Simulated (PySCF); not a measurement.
## Finite-field polarisability of P²⁺ (phosphorus, charge +2)

[Ne] 3s2 3p1, 2P determinant. All numbers are calculated (PySCF 2.14, no relativity, point nucleus, in aug-cc-pwCVDZ). Frozen: [Ne]. Energy changes in a uniform field (μhartree):

```csv
axis,F (au),HF,MP2,CCSD,CCSD(T)
x,0.0045,-99.669,-95.467,-93.216,-93.133
x,0.009,-398.687,-381.885,-372.884,-372.551
y,0.0047,-100.407,-96.679,-93.564,-93.488
y,0.0094,-401.703,-386.800,-374.344,-374.042
```

By symmetry the remaining axis equals x.

(1) Derive α along x at CCSD(T) from the two fields.

(2) And the mean polarisability at each level?

A double-zeta set is small for polarisabilities.

## Answers

(1) With ΔE = −αF²/2 − γF⁴/24, α = −(16 ΔE(F) − ΔE(2F))/(6F²) = 9.198 bohr³.

(2) The components xx, yy, zz at CCSD(T) are 9.198, 8.464, 9.198, the third axis being equal by symmetry to one of the two computed. Means: HF 9.593, MP2 9.203, CCSD 8.961, CCSD(T) 8.953 bohr³.
